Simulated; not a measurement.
Ideal-gas functions of CH2FNSSi, SMILES `F[SiH]1N=C1S` at 800 K and 1 bar, from a frequency run at PBE0-D4/def2-TZVP.

Molar mass 107.18 g/mol, point group C1 (symmetry number 1), electronic degeneracy 1, moments of inertia 49.629, 312.164, 333.947 u Å². Harmonic wavenumbers (cm⁻¹, unscaled): 152, 255, 290, 360, 467, 498, 595, 763, 841, 868, 953, 1154, 1511, 2321, 2649.

Use S(trans) = R[1.5 ln M + 2.5 ln T − 1.1517]; rotational temperatures θ = 24.2544 K / I; S(rot) = R[ln(√π/σ · √(T³/θAθBθC)) + 1.5]; for each mode x = 1.438777 ν̃/T, S = R[x/(eˣ − 1) − ln(1 − e⁻ˣ)] and H = RT x/(eˣ − 1); 1 cm⁻¹ = 0.0119627 kJ/mol; R = 8.31446 J/(mol·K).

Problem. By hand: the entropy, in J/(mol·K).

Solution. Translation 187.7. Rotation: θ = 0.4887, 0.0777, 0.0726 K, giving 125.1. Vibration, mode by mode: 19.12, 14.87, 13.82, 12.07, 10.01, 9.50, 8.14, 6.31, 5.62, 5.41, 4.78, 3.59, 2.17, 0.67, 0.41, in all 116.5. Electronic 0.0. Sum 429.3 J/(mol·K).

Problem. By hand: H − E and G − E in kJ/mol, counted from the electronic energy.

Solution. Zero-point energy ½ × 13677 × 0.0119627 = 81.8; thermal vibration 48.1; translation, rotation and pV give 4 RT = 26.6. H − E = 156.5 kJ/mol, and G − E = 156.5 − 800 × 429.3/1000 = -186.9 kJ/mol.

Vibration gives 27 % of the entropy. The sum counts one conformer and one mirror image; others add a mixing term.

Wall times of runs on this molecule (7 atoms): PBE0-D4/def2-TZVP relaxation, 45 s; PBE0-D4/def2-TZVP vibrational analysis, 2.5 min. They ran on 2 threads of Arm Neoverse V2. The hosts were shared with other jobs. The program was a development build.
